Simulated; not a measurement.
Species: bis(ethenyl)borinic acid, C$_{4}$H$_{7}$BO, net charge 0, singlet state. SMILES: C(B(C=C)O)=C
Geometry from a B3LYP-D3(BJ)/def2-TZVP optimisation:
```
B
O 1 1.3677
H 2 0.9624 1 113.77
C 1 1.5567 2 117.48 3 -177.00
C 4 1.3350 1 123.48 2 -0.45
H 5 1.0844 4 120.92 1 0.30
H 5 1.0847 6 116.49 4 -179.99
H 4 1.0879 5 117.73 6 180.00
C 1 1.5653 2 121.48 3 3.54
C 9 1.3341 1 124.73 2 19.62
H 10 1.0843 9 122.85 1 178.00
H 10 1.0872 11 115.07 9 178.76
H 9 1.0881 10 117.04 11 0.86
```

Wanted: vertical electron affinity (to the doublet state of charge -1; a negative value means that the extra electron is unbound and the number depends on the basis; each state is the SCF solution reached for its spin; the UHF <S^2> is 0.90 for the doublet (pure: 0.75); for the singlet the Hartree-Fock reference is unstable and T1 is 0.013), in eV. Correlated levels leave the core frozen unless marked. UHF or UKS for open shells. No spin-orbit coupling. Non-relativistic. Anions need diffuse functions: aug- sets have them; def2-D sets add few. CBS marks a two-point X^-3 extrapolation of the correlation energy; Hartree-Fock from the larger set.

```csv
level,program,vertical electron affinity (eV)
HF/aug-cc-pVDZ,unnamed code,-1.03
HF/aug-cc-pVTZ,unnamed code,-0.68
HF/aug-cc-pVQZ,unnamed code,-0.59
SVWN5/def2-TZVPD,unnamed code,0.28
PBE/def2-TZVPD,unnamed code,0.10
r2SCAN/def2-TZVPD,unnamed code,0.09
B3LYP/def2-TZVPD,unnamed code,0.00
PBE0/def2-TZVPD,unnamed code,-0.01
BHLYP/def2-TZVPD,unnamed code,-0.28
CAM-B3LYP/def2-TZVPD,unnamed code,-0.10
wB97M-V/def2-TZVPD,unnamed code,-0.25
wB97X-V/def2-TZVPD,unnamed code,-0.29
wB97X/def2-TZVPD,unnamed code,-0.25
B2PLYP/def2-TZVPD,unnamed code,-0.21
MP2/aug-cc-pVDZ,unnamed code,-0.53
RI-MP2/aug-cc-pVTZ,unnamed code,-0.60
RI-MP2/aug-cc-pVQZ,unnamed code,-0.54
"RI-MP2/CBS(aug-cc-pVTZ,aug-cc-pVQZ)",unnamed code,-0.56
SCS-MP2/aug-cc-pVDZ,unnamed code,-0.72
CCSD/aug-cc-pVDZ,unnamed code,-0.44
```
